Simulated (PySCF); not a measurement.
The PySCF input:
```python
from pyscf import gto, scf, dft

mol = gto.M(
    atom='''
N     1.132724   -1.071908   -0.254745
C     0.116556   -0.236603   -0.051112
N    -1.247639   -0.934801   -0.136440
S     0.107643    1.340122    0.260057
H     1.042190   -2.057952   -0.445657
H     2.068056   -0.693196   -0.215955
H    -1.957904   -0.203952    0.034872
H    -1.353291   -1.672009    0.576522
H    -1.416264   -1.348266   -1.065721
''',
    basis='sto-3g',
    charge=1,
    spin=0,
    verbose=4,
)

mf = dft.RKS(mol)
mf.xc = 'pbe'
mf.kernel()
```

Task: What does this run give for the HOMO energy, Mulliken (on the basis functions themselves) charges in atom order, total energy?

Result: 
```json
{
  "HOMO energy": "-7.51 eV",
  "Mulliken (on the basis functions themselves) charges in atom order": "N1 -0.36, C2 0.03, N3 -0.35, S4 0.17, H5 0.26, H6 0.29, H7 0.33, H8 0.32, H9 0.32",
  "total_energy": "-541.8823 Eh"
}
```
